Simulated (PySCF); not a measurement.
Geometry (Å), X unknown:
| atom | x | y | z |
| --- | --- | --- | --- |
| C1 | -1.36 | 0.01 | 0.21 |
| C2 | -0.06 | -0.08 | 0.05 |
| C3 | 1.23 | -0.17 | -0.10 |
| X4 | 2.23 | 1.08 | -1.11 |
| H5 | -2.05 | -0.48 | -0.50 |
| H6 | -1.80 | 0.57 | 1.04 |
| H7 | 1.83 | -0.96 | 0.34 |

Total charge 0, multiplicity 1, PBE0-D3(BJ)/def2-SVP geometry.

GIAO shieldings of the other atoms, PBE, x2c-TZVPall-2c with free s on X and pcSseg-1 elsewhere, two-component X2C with screened spin–orbit coupling, gas phase (PySCF).

```json
{"atoms": "C1", "spin-free (ppm)": "93.4", "with spin–orbit (ppm)": "93.4"}
{"atoms": "C2", "spin-free (ppm)": "-41.1", "with spin–orbit (ppm)": "-40.1"}
{"atoms": "C3", "spin-free (ppm)": "83.5", "with spin–orbit (ppm)": "100.5"}
{"atoms": "H5/H6", "spin-free (ppm)": "25.84", "with spin–orbit (ppm)": "26.19"}
{"atoms": "H7", "spin-free (ppm)": "25.07", "with spin–orbit (ppm)": "25.08"}
```

The difference holds spin–orbit coupling.

What is X, and roughly what is its own shielding with spin–orbit coupling?

Results:

X is bromine (Br); σ = 2377 ppm at X4. The compound is `InChI=1S/C3H3Br/c1-2-3-4/h3H,1H2`.

Time and hardware: of two timed runs behind this (inputs of 7 atoms), the shorter needed 6.4 s of wall time and the longer 19 s, on one thread of Arm Neoverse V1. The hosts were shared with other jobs, which can slow a run.
